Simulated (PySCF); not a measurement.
CH3Cl2Si, charge +1, singlet, geometry from GFN2-xTB (a state made from the parent by changing its charge), with bond 6-1 at 1.6 times its length; PySCF with M062X/STO-3G.

Input for PySCF:
```python
from pyscf import gto, scf, dft

mol = gto.Mole()
mol.atom = '''
    C    -2.08200778   -0.48866782    0.01871865
    Si   -0.25403364   -0.06381636    0.00098180
    Cl    1.08435686   -1.48028020   -0.01201696
    Cl    0.29715166    1.80615433   -0.00016767
    H    -2.54526617   -0.21905203    0.97103995
    H    -2.36855343   -2.19327126   -0.23293450
    H    -2.63076215    0.05867264   -0.75139352
'''
mol.basis = 'sto-3g'
mol.charge = 1
mol.verbose = 4
mol.build()

mf = dft.RKS(mol)
mf.xc = 'm062x'
mf.init_guess = 'huckel'
mf.kernel()
```

Output, abridged:

```
PySCF version 2.14.0

[INPUT] verbose = 4
[INPUT] num. atoms = 7
[INPUT] num. electrons = 56
[INPUT] charge = 1
[INPUT] spin (= nelec alpha-beta = 2S) = 0
[INPUT] symmetry False subgroup None
[INPUT] Mole.unit = angstrom
[INPUT] Symbol           X                Y                Z      unit          X                Y                Z       unit  Magmom
[INPUT]  1 C     -2.082007780000  -0.488667820000   0.018718650000 AA   -3.934424493414  -0.923448345688   0.035373121922 Bohr   0.0
[INPUT]  2 Si    -0.254033640000  -0.063816360000   0.000981800000 AA   -0.480054006026  -0.120595442667   0.001855333109 Bohr   0.0
[INPUT]  3 Cl     1.084356860000  -1.480280200000  -0.012016960000 AA    2.049137486693  -2.797324165616  -0.022708763250 Bohr   0.0
[INPUT]  4 Cl     0.297151660000   1.806154330000  -0.000167670000 AA    0.561535254860   3.413137022397  -0.000316850379 Bohr   0.0
[INPUT]  5 H     -2.545266170000  -0.219052030000   0.971039950000 AA   -4.809855975421  -0.413948343730   1.834999561511 Bohr   0.0
[INPUT]  6 H     -2.368553430000  -2.193271260000  -0.232934500000 AA   -4.475917294099  -4.144681998280  -0.440182409963 Bohr   0.0
[INPUT]  7 H     -2.630762150000   0.058672640000  -0.751393520000 AA   -4.971419962372   0.110875220605  -1.419927964573 Bohr   0.0

nuclear repulsion = 261.496700095932
number of shells = 21
number of NR pGTOs = 105
number of NR cGTOs = 35
basis = sto-3g
ecp = {}

******** <class 'pyscf.dft.rks.RKS'> ********
method = RKS
initial guess = huckel
damping factor = 0
level_shift factor = 0
DIIS = <class 'pyscf.scf.diis.CDIIS'>
diis_start_cycle = 1
diis_space = 8
diis_damp = 0
SCF conv_tol = 1e-09
SCF conv_tol_grad = None
SCF max_cycles = 50
direct_scf = True
direct_scf_tol = 1e-13
XC library pyscf.dft.libxc version 7.1.2
    S. Lehtola, C. Steigemann, M. J. T. Oliveira, and M. A. L. Marques,  SoftwareX 7, 1–5 (2018)
XC functionals = m062x
    Y. Zhao and D. G. Truhlar,  Theor. Chem. Acc. 120, 215 (2008)
    Y. Zhao and D. G. Truhlar,  Theor. Chem. Acc. 120, 215 (2008)
radial grids:
    Treutler-Ahlrichs [JCP 102, 346 (1995); DOI:10.1063/1.469408] (M4) radial grids

becke partition: Becke, JCP 88, 2547 (1988); DOI:10.1063/1.454033
pruning grids: <function nwchem_prune>
grids dens level: 3
symmetrized grids: False
atomic radii adjust function: <function treutler_atomic_radii_adjust>
small_rho_cutoff = 0
Set gradient conv threshold to 3.16228e-05
Initial guess from on-the-fly Huckel, doi:10.1021/acs.jctc.8b01089.
Spherically averaged atomic HF for {'Cl', 'H', 'C', 'Si'}

******** <class 'pyscf.scf.atom_hf.AtomSphAverageRHF'> ********
method = AtomSphAverageRHF
initial guess = minao
damping factor = 0
level_shift factor = 0
DIIS = <class 'pyscf.scf.diis.CDIIS'>
diis_start_cycle = 1
diis_space = 8
diis_damp = 0
SCF conv_tol = 1e-09
SCF conv_tol_grad = None
SCF max_cycles = 50
direct_scf = True
direct_scf_tol = 1e-13
atom = C
Set gradient conv threshold to 3.16228e-05
Initial guess from minao.
init E= -36.7517431777338
cycle= 1 E= -36.7619269638614  delta_E= -0.0102  |g|=    0  |ddm|= 0.0245
cycle= 2 E= -36.7619269638615  delta_E= -2.13e-14  |g|=    0  |ddm|= 1.91e-15
Extra cycle  E= -36.7619269638615  delta_E=    0  |g|=    0  |ddm|=    0
Atomic HF for atom  C  converged. SCF energy = -36.7619269638615

******** <class 'pyscf.scf.atom_hf.AtomSphAverageRHF'> ********
method = AtomSphAverageRHF
initial guess = minao
damping factor = 0
level_shift factor = 0
DIIS = <class 'pyscf.scf.diis.CDIIS'>
diis_start_cycle = 1
diis_space = 8
diis_damp = 0
SCF conv_tol = 1e-09
SCF conv_tol_grad = None
SCF max_cycles = 50
direct_scf = True
direct_scf_tol = 1e-13
atom = Si
Set gradient conv threshold to 3.16228e-05
Initial guess from minao.
init E= -284.995762085455
cycle= 1 E= -285.156087816846  delta_E= -0.16  |g|=    0  |ddm|= 0.129
cycle= 2 E= -285.156209299748  delta_E= -0.000121  |g|=    0  |ddm|= 0.00991
cycle= 3 E= -285.156209360337  delta_E= -6.06e-08  |g|=    0  |ddm|= 0.000226
cycle= 4 E= -285.156209360337  delta_E= 5.68e-14  |g|=    0  |ddm|= 5.5e-08
Extra cycle  E= -285.156209360336  delta_E= 1.71e-13  |g|=    0  |ddm|= 5.13e-08
Atomic HF for atom  Si  converged. SCF energy = -285.156209360336

******** <class 'pyscf.scf.atom_hf.AtomSphAverageRHF'> ********
method = AtomSphAverageRHF
initial guess = minao
damping factor = 0
level_shift factor = 0
DIIS = <class 'pyscf.scf.diis.CDIIS'>
diis_start_cycle = 1
diis_space = 8
diis_damp = 0
SCF conv_tol = 1e-09
SCF conv_tol_grad = None
SCF max_cycles = 50
direct_scf = True
direct_scf_tol = 1e-13
atom = Cl
Set gradient conv threshold to 3.16228e-05
Initial guess from minao.
init E= -453.935536967886
cycle= 1 E= -454.330516972554  delta_E= -0.395  |g|=    0  |ddm|= 0.0894
cycle= 2 E= -454.33052218714  delta_E= -5.21e-06  |g|=    0  |ddm|= 0.000733
cycle= 3 E= -454.330522187455  delta_E= -3.15e-10  |g|=    0  |ddm|= 5.74e-06
Extra cycle  E= -454.330522187455  delta_E= 1.71e-13  |g|=    0  |ddm|= 1.05e-10
Atomic HF for atom  Cl  converged. SCF energy = -454.330522187455

******** 1 electron system ********
Atomic HF for atom  H  converged. SCF energy = -0.466581849557275

  HOMO = -0.0848099698739882  LUMO = 0.11127073401384  gap/eV = 5.33563
tot grids = 100488
init E= -1232.99917303101
  HOMO = -0.534989631319091  LUMO = -0.485303651894381  gap/eV = 1.35202
cycle= 1 E= -1231.73133496104  delta_E= 1.27  |g|= 2.93  |ddm|= 8.07
  HOMO = 0.105393265064532  LUMO = 0.260264544451663  gap/eV = 4.21426
cycle= 2 E= -1232.7488002285  delta_E= -1.02  |g|= 1.96  |ddm|= 8.14
  HOMO = -0.529272135970515  LUMO = -0.25802331635904  gap/eV = 7.38106
cycle= 3 E= -1235.4103343111  delta_E= -2.66  |g|= 0.822  |ddm|=  6.2
  HOMO = -0.521153769127205  LUMO = -0.270235774903217  gap/eV = 6.82783
cycle= 4 E= -1235.67909666108  delta_E= -0.269  |g|= 0.177  |ddm|= 1.42
  HOMO = -0.53986233226901  LUMO = -0.230860914226827  gap/eV = 8.40836
cycle= 5 E= -1235.69334578167  delta_E= -0.0142  |g|= 0.0302  |ddm|= 0.384
  HOMO = -0.528312283651231  LUMO = -0.239566534025663  gap/eV = 7.85717
cycle= 6 E= -1235.69373428672  delta_E= -0.000389  |g|= 0.00601  |ddm|= 0.0747
  HOMO = -0.529626669029778  LUMO = -0.238284053179159  gap/eV = 7.92784
cycle= 7 E= -1235.69375571677  delta_E= -2.14e-05  |g|= 0.00126  |ddm|= 0.0191
  HOMO = -0.530090419622583  LUMO = -0.238006254127859  gap/eV = 7.94801
cycle= 8 E= -1235.69375670148  delta_E= -9.85e-07  |g|= 0.000493  |ddm|= 0.00383
  HOMO = -0.530083941641357  LUMO = -0.238025904832251  gap/eV = 7.94730
cycle= 9 E= -1235.69375681522  delta_E= -1.14e-07  |g|= 0.000109  |ddm|= 0.000951
  HOMO = -0.530100138515267  LUMO = -0.238031776939722  gap/eV = 7.94758
cycle= 10 E= -1235.69375682048  delta_E= -5.26e-09  |g|= 5.03e-06  |ddm|= 0.000227
  HOMO = -0.530100053080198  LUMO = -0.238030338101279  gap/eV = 7.94762
cycle= 11 E= -1235.69375682052  delta_E= -3.12e-11  |g|= 8.67e-07  |ddm|= 2.29e-05
  HOMO = -0.530100066296988  LUMO = -0.238030356428666  gap/eV = 7.94762
Extra cycle  E= -1235.69375682051  delta_E= 2.05e-12  |g|= 5.62e-07  |ddm|= 3.88e-06
converged SCF energy = -1235.69375682051
```
